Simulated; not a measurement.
Nb II, configuration [Kr] 4d4 (the NIST ground configuration).

Method: Dirac Kohn-Sham, LDA (Slater exchange, Perdew-Wang correlation), spin-unpolarised, spherical densities, point nucleus; open shells fill j = l - 1/2 first; computed with a radial shooting solver on a logarithmic mesh with Libxc functionals.

Energy parts (eV):
total: -103833.332
kinetic: 107451.781
electron-nucleus: -250620.407
Hartree: 42454.165
exchange-correlation: -3118.871

Orbitals (lengths in bohr, moments of r in powers of bohr):
1s1/2: occ. 2; eigenvalue (eV) -18779.50; <r^4> 8.017e-06
2s1/2: occ. 2; eigenvalue (eV) -2632.277; <r^4> 0.001497
2p1/2: occ. 2; eigenvalue (eV) -2417.958; <r^4> 0.0009974
2p3/2: occ. 4; eigenvalue (eV) -2322.341; <r^4> 0.001111
3s1/2: occ. 2; eigenvalue (eV) -443.8607; <r^4> 0.07947
3p1/2: occ. 2; eigenvalue (eV) -363.1173; <r^4> 0.08313
3p3/2: occ. 4; eigenvalue (eV) -347.6114; <r^4> 0.09108
3d3/2: occ. 4; eigenvalue (eV) -204.4471; <r^4> 0.09894
3d5/2: occ. 6; eigenvalue (eV) -201.5579; <r^4> 0.1019
4s1/2: occ. 2; eigenvalue (eV) -64.8013; <r^4> 3.565
4p1/2: occ. 2; eigenvalue (eV) -42.4550; <r^4> 5.779
4p3/2: occ. 4; eigenvalue (eV) -40.3275; <r^4> 6.401
5s1/2: occ. 0; eigenvalue (eV) -9.6905; <r^4> 246.5
4d3/2: occ. 4; eigenvalue (eV) -9.5700; <r^4> 55.73
4d5/2: occ. 0; eigenvalue (eV) -9.4030; <r^4> 58.35
5p1/2: occ. 0; eigenvalue (eV) -6.0047; <r^4> 612.7
5p3/2: occ. 0; eigenvalue (eV) -5.8319; <r^4> 664.6
5d3/2: occ. 0; eigenvalue (eV) -2.0253; <r^4> 8605
5d5/2: occ. 0; eigenvalue (eV) -2.0120; <r^4> 8827
4f5/2: occ. 0; eigenvalue (eV) -0.9460; <r^4> 95790
4f7/2: occ. 0; eigenvalue (eV) -0.9460; <r^4> 95790

The highest occupied level is 4d3/2 at -9.570 eV. The configuration is held as typed, so some empty levels lie below it. Summed over all electrons, <r^2> = 39.82 bohr^2, which gives a Langevin (diamagnetic) susceptibility term of -31.5 x 10^-6 cm^3/mol. The density falls to 0.001 e/bohr^3 at r = 4.08 bohr. For comparison, the ionisation energy in NIST's Atomic Spectra Database is 14.320 eV (semi-empirical). In exact Kohn-Sham theory the highest level is minus the ionisation energy, but local and semilocal functionals leave it too shallow, through self-interaction and a potential that decays too fast; potentials with the right tail come closer.

Beside tabulated values, note that spin-unpolarised runs miss the spin-polarisation part of the exchange energy of open shells.

Timing: the calculation behind this needed 0.19 s of wall time on one thread of Arm Neoverse N1. The host was shared with other jobs.
